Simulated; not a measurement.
Starting geometry of a relaxation: WF2Cl4, start shape: pentagonal pyramidal, F at the apex.

```xyz
7

W      0.0619     0.0000    -0.0578
F      0.0619     0.0000     2.0733
F      2.1723     0.0000    -0.3544
Cl     0.8481     2.4195    -0.4153
Cl    -1.9962     1.4953    -0.4153
Cl    -1.9962    -1.4953    -0.4153
Cl     0.8481    -2.4195    -0.4153
```
Charge 0, spin multiplicity 1.

Question: Where does a relaxation with PBE0/def2-TZVP with def2 ECPs, restricted take it?

Answer: After 13 energy evaluations the energy has fallen by 123.1 kcal/mol and the intended bonds are there, in a shape that is trigonal prismatic. The end point (C2v): first-order saddle, 70i cm⁻¹. The lowest imaginary mode moves mainly Cl4, Cl7, Cl5, Cl6, F2 and F3. The symmetry of the start probably held the run here.
Pushed off the saddle, the structure relaxes by a further 16.1 kcal/mol and now the bonds are those of the previous point, in a shape that is octahedral, trans Cl/Cl, Cl/F, Cl/F (now against before: sorted bond angles differing by up to 44°). The end point (C2v): minimum.

Final geometry:
```xyz
7

W      0.0182     0.0000     0.0345
F     -0.2404     0.8026     1.6838
F      1.5253    -0.8026     0.7527
Cl     1.3247     1.7764    -0.5507
Cl    -1.8447     1.0295    -0.7542
Cl    -1.2026    -1.7763     0.7821
Cl     0.4195    -1.0295    -1.9483
```

Another start of this set ends 1.30 kcal/mol lower at this level (octahedral, trans Cl/Cl, Cl/Cl, F/F; that end against this one: sorted bond angles differing by up to 93°; D4h). Spin–orbit coupling is left out, which matters for heavy atoms. Bonds are judged by distance (1.2 times the sum of covalent radii, 1.32 for bridging hydrogen, 1.5 where pieces are held stiffly; atoms across a flat four-ring of two O, N, S or halogen bridges, and doubly bridged s-block atoms, are not joined).
